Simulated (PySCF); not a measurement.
Isomers of C5H8N2, mass 96.069 u with the commonest isotopes. Level of theory: PBE0-D3(BJ)/def2-SVP geometry optimisation, gas phase in PySCF. One conformer each, none proved a minimum here; rigid rotors.

Task: Order these by out-of-plane moment Σ m c² = (Ia + Ib − Ic)/2, largest first.
A. 1,4-dimethylimidazole, `Cc1cn(C)cn1`
B. `[CH3:1][CH2:2][n:3]1[cH:4][cH:5][n:6][cH:7]1` with C1–C2–N3–C4 -81° (1-ethylimidazole)
C. `[CH3:1][CH2:2][n:3]1[cH:4][cH:5][cH:6][n:7]1` with C1–C2–N3–C4 107° (1-ethylpyrazole)

Result: B (18.79 u·Å²), C (16.66 u·Å²), A (3.19 u·Å²).

Task: Order these by dipole moment, largest first.
A. 1,4-dimethylimidazole, `Cn1cc(C)nc1`
B. `[CH3:1][CH2:2][n:3]1[cH:4][cH:5][n:6][cH:7]1` with C1–C2–N3–C4 -81° (1-ethylimidazole)
C. `[CH3:1][CH2:2][n:3]1[cH:4][cH:5][cH:6][n:7]1` with C1–C2–N3–C4 107° (1-ethylpyrazole)

Result: B (4.18 D), A (3.70 D), C (2.29 D).

```csv
SMILES,point group,Ia (u·Å²),Ib (u·Å²),Ic (u·Å²),κ,μa (D),μb (D),μc (D)
CCn1ccnc1,C1,73.65,257.08,293.14,-0.91,3.99,0.94,0.79
CCn1cccn1,C1,74.17,247.09,287.94,-0.89,1.16,1.97,0.09
Cc1cn(C)cn1,Cs,69.67,249.52,312.80,-0.85,3.08,2.05,0.00
```

Timing: 3 timed runs behind this (PBE0-D3(BJ)/def2-SVP geometry optimisation; inputs of 15 atoms) took 52 s to 4.3 min of wall time each, on one thread of Intel Xeon at 2.8 GHz (where recorded). Some hosts were shared with other jobs, which can slow a run.
